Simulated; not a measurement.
Input (PBE0/def2-SVP):

Input:
```yaml
crystal:
  periodic: [false, false, false]
  atoms:
    - {symbol: Ir, position_ang: [-0.00000000, -0.00000000, -0.11859591]}
    - {symbol: C, position_ang: [0.00000000, 0.00000000, 1.52198079]}
basis:
  gaussian:
    orbitals: def2-SVP
hamiltonian:
  xc: {name: PBE0}
magnetization: {spin_polarized: true, initial_magnetization: 1}
```

Output:

```
Functional definition: PBE0
integrals: 0.01 GiB planned
466 factors; integrals over basis functions are off by at most 1.2e-3 eV
mean field: 0.14 GiB planned
mean field evaluation 1: about -3867.7821 eV, gradient 2.2e1 eV
mean field evaluation 2: about -3863.9739 eV, gradient 3.8e1 eV
mean field evaluation 4: about -3869.9883 eV, gradient 1.1e0 eV
mean field evaluation 8: about -3870.0657 eV, gradient 9.6e-2 eV
mean field evaluation 16: about -3870.0660 eV, gradient 1.2e-3 eV
mean field evaluation 32: about -3869.6288 eV, gradient 7.2e0 eV
mean field -3870.06600803 eV, -142.2223025700 hartree, gradient 1.8e-5 eV, S^2 0.753283; 1 other end points of the search recorded, 0 dependent functions left out
reference -3870.06603301 eV, -142.2223034881 hartree; 12, 11 occupied and 34, 35 virtual orbitals, 466 factors
Total energy: -3870.06603301 eV, -142.2223034881 hartree
```

The spin state was set by rule; other spins were not relaxed.
